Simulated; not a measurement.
Consider the formal hydrolysis of the Si–N bond: `N[SiH2]OCO` + H₂O → `OCO[SiH2]O` + NH₃.

Calculated with an electronic-structure code (gas phase, PBE0-D4/def2-TZVP geometries, no zero-point term in ΔE). CCSD(T)/CBS adds triple-zeta CCSD(T) − MP2 to the extrapolated MP2 energy (def2 sets, frozen cores). This one scheme is used for every species. DFT in def2-TZVPP. B3LYP here is the variant with VWN-RPA as its local correlation; programs differ in this. One conformer a species, not always the lowest.

Is it downhill or uphill in electronic energy at CCSD(T)/CBS, and by how much? (Best estimate.)

The calculation gave: Downhill: ΔE = -0.50 eV.

What do these levels give: ωB97M-V, PBE0, B3LYP, HF/def2-QZVPP, HF/CBS(def2), CCSD/CBS(def2)? (An estimate is asked.)

Computed: ωB97M-V -0.52, PBE0 -0.49, B3LYP -0.53, HF/def2-QZVPP -0.56, HF/CBS(def2) -0.56, CCSD/CBS(def2) -0.50 eV.

Largest T1 diagnostic among the species: 0.012.

In def2-TZVPP, CCSD(T) changes the Hartree–Fock value by +0.04 eV (the triples alone add +0.00 eV) and MP2 changes it by +0.05 eV.

Wall-clock times of runs on species here: CCSD(T)/def2-TZVPP single point (4 runs), 0.3 s to 3.8 min each. They ran on 2 to 4 threads of AMD EPYC 7R13 or Arm Neoverse V1 (where recorded). Some shared hosts; development build.
